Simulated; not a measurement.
One change: `C[CH](O)[InH][SH]` becomes `CC(O)CO`.

PBE0-D4/def2-TZVP geometries, multiplicity 1. Each molecule was computed in one conformer, which needn't be the lowest.

Elements past krypton have def2 core potentials.

```json
{"property": "LUMO energy (PBE/def2-TZVPP) / eV", "`C[CH](O)[InH][SH]`": "-2.16"}
{"property": "LUMO energy (B3LYP/def2-TZVPP) / eV", "`C[CH](O)[InH][SH]`": "-1.73"}
{"property": "size of the dipole moment (ωB97M-V/def2-TZVPP) / D", "`C[CH](O)[InH][SH]`": "2.87"}
{"property": "HOMO energy (ωB97M-V/def2-TZVPP) / eV", "`C[CH](O)[InH][SH]`": "-8.86"}
{"property": "HOMO–LUMO gap (PBE0/def2-TZVPP) / eV", "`C[CH](O)[InH][SH]`": "5.26"}
{"property": "HOMO energy (B3LYP/def2-TZVPP) / eV", "`C[CH](O)[InH][SH]`": "-6.55"}
```

Q: Give the same properties after the change, and the shifts. (Best estimate.)

A: The calculation gave: 
```csv
property,`CC(O)CO`,shift
LUMO energy (PBE/def2-TZVPP) / eV,-0.03,2.13
LUMO energy (B3LYP/def2-TZVPP) / eV,0.45,2.18
size of the dipole moment (ωB97M-V/def2-TZVPP) / D,2.41,-0.46
HOMO energy (ωB97M-V/def2-TZVPP) / eV,-10.09,-1.23
HOMO–LUMO gap (PBE0/def2-TZVPP) / eV,8.49,3.23
HOMO energy (B3LYP/def2-TZVPP) / eV,-7.42,-0.87
```

With PBE0 the HOMO falls by 0.90 eV and the LUMO rises by 2.32 eV, so the gap widens by about 3.22 eV. PBE moves the HOMO by -0.44 eV and ωB97M-V by -1.23 eV. Dipoles are sizes alone; their direction can turn.

B3LYP here is the variant with VWN-RPA as its local correlation; programs differ in this.

Positive LUMOs are unbound, so they and the gaps depend on the basis.

Wall times of runs on species here (12 to 13 atoms): PBE0-D4/def2-TZVPP single point (2 runs), 2.2 to 2.7 s each on 2 to 4 threads, plus one NVIDIA H100 GPU for one of the runs; PBE0-D4/def2-TZVP vibrational analysis, 2.5 min on 4 threads. They ran on AMD EPYC 7R13 or Arm Neoverse V2. The hosts and some GPUs were shared with other jobs. The program was a development build.
